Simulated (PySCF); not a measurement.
Broadened absorption spectrum of C2H8FPSi2

Compound: C₂H₈FPSi₂.
Structure used (GFN2-xTB), in Å, numbered top down from 1:
```
atom  x, y, z in Å
C1    -2.7167    0.5456   -0.5352
C2    -2.1781    0.0093    0.5483
Si3   -0.3403    0.0661    0.9406
F4     0.0379   -1.4003    1.5308
P5     0.8143    0.5836   -0.9001
Si6    2.8346   -0.2204   -0.3910
H7    -3.7749    0.5061   -0.7425
H8    -2.1058    1.0490   -1.2698
H9    -2.8180   -0.4906    1.2645
H10    0.0228    0.9478    2.0438
H11    0.4041   -0.5235   -1.6180
H12    2.8128   -1.5237    0.2734
H13    3.5519   -0.3278   -1.6618
H14    3.4546    0.7784    0.4799
```

Theory: TDDFT B3LYP/def2-SVPD, vertical, gas phase, core orbitals frozen in the response (PySCF).

Broadening: Gaussians 0.3 eV wide at half height, area fixed by f = 4.319×10⁻⁹ ∫ε dν̃. The cross-section is σ = 3.8235×10⁻²¹ ε cm², given in Mb (10⁻¹⁸ cm²). The width is an assumption, not a result. The curve ends short of the highest state used, and states not computed would add to its high-energy end.

(E (eV), σ (Mb)): (4.90, 0.02), (4.95, 0.09), (5.00, 0.29), (5.05, 0.79), (5.10, 1.85), (5.15, 3.71), (5.20, 6.36), (5.25, 9.36), (5.30, 11.81), (5.35, 12.77), (5.39, 12.17), (5.44, 9.98), (5.49, 7.01), (5.54, 4.24), (5.59, 2.22), (5.64, 1.08), (5.69, 0.64), (5.74, 0.65), (5.79, 0.94), (5.84, 1.35), (5.89, 1.78), (5.94, 2.22), (5.99, 2.80), (6.04, 3.75), (6.09, 5.18), (6.14, 6.89), (6.19, 8.35), (6.24, 9.03), (6.28, 8.92), (6.33, 8.42)

Problem. Where are the band maxima, and which computed states make them?

Solution. 232 nm (5.35 eV), ε about 3300, made up of S1 (100%); 198 nm (6.25 eV), ε about 2400, made up of S3 (89%) (ε in L mol⁻¹ cm⁻¹; maxima over ε = 5, shares over 10%). The states used: S1 5.35 eV (f 0.037); S2 5.93 eV (f 0.0048); S3 6.23 eV (f 0.024); S4 6.31 eV (f 0.0019); S5 6.58 eV (f 0.015); S6 6.66 eV (f 0.066); S7 6.83 eV (f 0.051); S8 6.93 eV (f 0.021).

Problem. Coming from long wavelengths, where does ε first pass 100 L mol⁻¹ cm⁻¹?

Solution. At about 247 nm (5.01 eV), 0.34 eV below S1.

Problem. What would ε be at 5.35 eV, the highest of these maxima, with half the width (0.15 eV)?

Solution. About 6680 L mol⁻¹ cm⁻¹ against 3340, a factor of about 2.00; a lone state at its own centre would give exactly 2.

Problem. On this curve, what absorbance would a 10⁻⁴ mol/L sample give at 248 nm over a 1 cm path?

Solution. 248 nm is 4.999 eV, where ε is about 75 L mol⁻¹ cm⁻¹, so A = ε c l ≈ 0.0075 (Beer–Lambert, with the gas-phase spectrum and the assumed width).

Hardware: one thread, Arm Neoverse N1 (aarch64) (shared host). Cost: 56 s (with the writing of density and orbital grids), 0.75 GiB resident at most.

One conformer stands for the species.
